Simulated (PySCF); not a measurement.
# Po⁺ (polonium, charge +1) across methods

[Xe] 4f14 5d10 6s2 6p3, high-spin 4S determinant. Calculation: PySCF 2.14, in aug-cc-pwCVTZ-DK3 (11s10p8d5f1g, 125 functions); the spin-free X2C one-electron Hamiltonian (Gaussian nucleus).

| method | E (hartree) | mean ε 6s α (eV) | mean ε 6s β (eV) | mean ε 6p α (eV) | Σ⟨r²⟩ (bohr²) | ⟨S²⟩ |
| --- | --- | --- | --- | --- | --- | --- |
| LDA | -22182.09 | -25.758 | -24.188 | -13.920 | 62.04 | 3.751 |
| r2SCAN | -22195.32 | -26.357 | -23.678 | -14.265 | 61.88 | 3.753 |
| UHF | -22189.00016 | -32.817 | -26.344 | -17.929 | 62.46 | 3.755 |
| PBE0 | -22195.11 | -27.620 | -24.687 | -15.028 | 61.97 | 3.752 |
| PBE | -22195.45 | -25.549 | -23.694 | -13.818 | 62.13 | 3.751 |

Spin-orbit coupling, which splits the p, d and f shells strongly at this Z, is absent. Spin-orbit coupling is strong in this species (close to jj coupling), so the high-spin LS determinant is a model state, not a physical level.
